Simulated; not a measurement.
Values are calculated unless marked as measured or tabulated.
The astatine ion At4+, configuration [Hg] 6p1.

Code: a radial shooting solver on a logarithmic mesh with Libxc functionals. Model: non-relativistic Kohn-Sham, LDA (Slater exchange, Perdew-Wang correlation), spin-unpolarised, spherical densities, point nucleus; relativity is left out, which matters for an element this heavy.

Energy parts (eV):
total: -578461.46
kinetic: 578286.06
electron-nucleus: -1372142.88
Hartree: 225558.98
exchange-correlation: -10163.63

Orbitals (lengths in bohr, moments of r in powers of bohr; r(90%) holds 90 % of the orbital's charge):
orbital  occ.  eigenvalue (eV)  r(90%)      <r>
1s          2        -85142.67  0.0316  0.01781
2s          2        -14513.32   0.114  0.07477
2p          6        -14002.48   0.102  0.06311
3s          2        -3552.935   0.273   0.1875
3p          6        -3306.939   0.265   0.1782
3d         10        -2846.130   0.239   0.1550
4s          2        -852.7498   0.581   0.4070
4p          6        -743.0530   0.589   0.4084
4d         10        -539.4224   0.607   0.4095
4f         14        -260.9958   0.641   0.4095
5s          2        -189.5765    1.25   0.8790
5p          6        -150.6966    1.33   0.9318
5d         10         -85.5310    1.61    1.096
6s          2         -51.9521    2.82    1.997
6p          1         -41.6828    3.16    2.228

The highest occupied level is 6p at -41.683 eV. Virial ratio -V/T = 2.00030. The density falls to 0.001 e/bohr^3 at r = 3.61 bohr. For comparison, the ionisation energy in NIST's Atomic Spectra Database is 50.390 eV (semi-empirical). In exact Kohn-Sham theory the highest level is minus the ionisation energy, but local and semilocal functionals leave it too shallow, through self-interaction and a potential that decays too fast; potentials with the right tail come closer.

Beside tabulated values, note that spin-unpolarised runs miss the spin-polarisation part of the exchange energy of open shells.

The run behind this took 0.14 s of wall time on one thread (processor not recorded).
